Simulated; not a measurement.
Two isomers of C2H6OSSi: A = `CC1(O)[SiH2]S1`, B = `C[Si]1(S)CO1`.

Isolated molecules relaxed with PBE0-D4/def2-TZVP; ΔE leaves out vibrations. CBS: MP2 limit from def2 TZ/QZ plus the TZ coupled-cluster correction, frozen cores. Functionals use def2-TZVPP. B3LYP here is the variant with VWN-RPA as its local correlation; programs differ in this. Each species was taken in one conformer, which may not be the lowest.

A:

Z-matrix (Å, degrees):
```
C
C 1 1.501
H 1 1.093 2 109.2
H 1 1.093 2 110.2 3 -118.8
H 1 1.089 2 111.3 3 120.4
O 2 1.385 1 108.9 3 59.9
Si 2 1.861 1 122.4 3 -93.6
S 2 1.910 1 113.9 3 -171.1
H 6 0.962 2 109.5 1 177.0
H 7 1.482 2 121.5 1 1.9
H 7 1.483 2 117.7 1 148.2
```

B:

Z-matrix (Å, degrees):
```
C
Si 1 1.848
H 1 1.093 2 110.4
H 1 1.092 2 111.0 3 120.0
H 1 1.091 2 109.7 3 -119.7
S 2 2.118 1 108.9 3 -61.3
C 2 1.801 1 125.0 3 138.5
O 2 1.652 1 119.1 3 77.8
H 6 1.344 2 93.6 1 178.0
H 7 1.089 2 122.2 1 160.1
H 7 1.089 2 123.1 1 -3.2
```

Q: Which isomer does CCSD(T)/CBS put lower? Give the gap. (An estimate is asked.)

A: the program gave: B, by 27.4 kcal/mol.

Q: Give E(B) − E(A) in kcal/mol with B3LYP-D4, ωB97M-V, r2SCAN-D4, MP2/def2-TZVPP, CCSD(T)/def2-TZVPP, CCSD/def2-TZVPP, B3LYP. (Best estimate.)

A: The calculation gave: B3LYP-D4 -27.8, ωB97M-V -28.7, r2SCAN-D4 -27.6, MP2/def2-TZVPP -27.8, CCSD(T)/def2-TZVPP -28.0, CCSD/def2-TZVPP -29.1, B3LYP -28.6. None reverses the order clearly.

Largest T1 diagnostic: 0.013.

The D4 term adds +0.8 kcal/mol with B3LYP and +0.3 kcal/mol with PBE0; it sums over pairs of atoms, weighted by their polarisabilities, and B3LYP, whose exchange is more repulsive, gets the larger term. In def2-TZVPP, CCSD(T) changes the Hartree–Fock value by +2.4 kcal/mol (the triples alone add +1.1 kcal/mol) and MP2 changes it by +2.6 kcal/mol.

Wall-clock times of runs on species here (11 atoms): PBE0-D4/def2-TZVPP single point (2 runs), 2.6 to 2.7 s each; B3LYP-D4/def2-TZVPP single point (2 runs), 4.1 to 4.3 s each; B97M-V/def2-TZVPP single point, 8 s; wB97M-V/def2-TZVPP single point (2 runs), 10 to 11 s each; CCSD(T)/def2-TZVPP single point (2 runs), 2 to 2.2 min each; PBE0-D4/def2-TZVP vibrational analysis, 2.3 min. They ran on 4 threads of Arm Neoverse V2. The hosts were shared, so the times are rough. The program was a development build.
